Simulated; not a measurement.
Results of a calculation; reference values are marked as such.
Neutral berkelium, configuration [Rn] 5f9 7s2 (the NIST ground configuration).

Level of theory: Dirac Kohn-Sham, PBE, spin-unpolarised, spherical densities, point nucleus; open shells are shared between the two j in proportion to 2j + 1 (a radial shooting solver on a logarithmic mesh with Libxc functionals).

Energy parts (hartree):
| part | energy |
|---|---|
| total | -32229.1203 |
| kinetic | 40875.3192 |
| electron-nucleus | -84500.9774 |
| Hartree | 11925.7694 |
| exchange-correlation | -529.2315 |

Orbitals (lengths in bohr, moments of r in powers of bohr; <r^-3> diverges for s and p1/2):
1s1/2: occ. 2; eigenvalue (hartree) -4851.274
2s1/2: occ. 2; eigenvalue (hartree) -924.5982
2p1/2: occ. 2; eigenvalue (hartree) -892.6057
2p3/2: occ. 4; eigenvalue (hartree) -708.7649; <r^-3> 42900
3s1/2: occ. 2; eigenvalue (hartree) -237.2544
3p1/2: occ. 2; eigenvalue (hartree) -222.7947
3p3/2: occ. 4; eigenvalue (hartree) -179.8392; <r^-3> 10890
3d3/2: occ. 4; eigenvalue (hartree) -157.6017; <r^-3> 1949
3d5/2: occ. 6; eigenvalue (hartree) -149.1747; <r^-3> 1452
4s1/2: occ. 2; eigenvalue (hartree) -62.25765
4p1/2: occ. 2; eigenvalue (hartree) -55.65747
4p3/2: occ. 4; eigenvalue (hartree) -44.16112; <r^-3> 2960
4d3/2: occ. 4; eigenvalue (hartree) -33.86243; <r^-3> 502.9
4d5/2: occ. 6; eigenvalue (hartree) -31.79228; <r^-3> 363.8
4f5/2: occ. 6; eigenvalue (hartree) -18.22811; <r^-3> 92.80
4f7/2: occ. 8; eigenvalue (hartree) -17.66490; <r^-3> 86.21
5s1/2: occ. 2; eigenvalue (hartree) -14.10112
5p1/2: occ. 2; eigenvalue (hartree) -11.44276
5p3/2: occ. 4; eigenvalue (hartree) -8.55280; <r^-3> 740.2
5d3/2: occ. 4; eigenvalue (hartree) -4.69629; <r^-3> 106.5
5d5/2: occ. 6; eigenvalue (hartree) -4.26684; <r^-3> 75.64
6s1/2: occ. 2; eigenvalue (hartree) -1.99032
6p1/2: occ. 2; eigenvalue (hartree) -1.21555
6p3/2: occ. 4; eigenvalue (hartree) -0.77071; <r^-3> 105.2
5f5/2: occ. 3.85714; eigenvalue (hartree) -0.15748; <r^-3> 9.352
7s1/2: occ. 2; eigenvalue (hartree) -0.14537
5f7/2: occ. 5.14286; eigenvalue (hartree) -0.10411; <r^-3> 8.305

The highest occupied level is 5f7/2 at -2.833 eV. For comparison, the ionisation energy in NIST's Atomic Spectra Database is 6.198 eV (measured). In exact Kohn-Sham theory the highest level is minus the ionisation energy, but local and semilocal functionals leave it too shallow, through self-interaction and a potential that decays too fast; potentials with the right tail come closer.

Beside tabulated values, note that spin-unpolarised runs miss the spin-polarisation part of the exchange energy of open shells.

The run behind this took 2.9 s on one thread (processor not recorded).
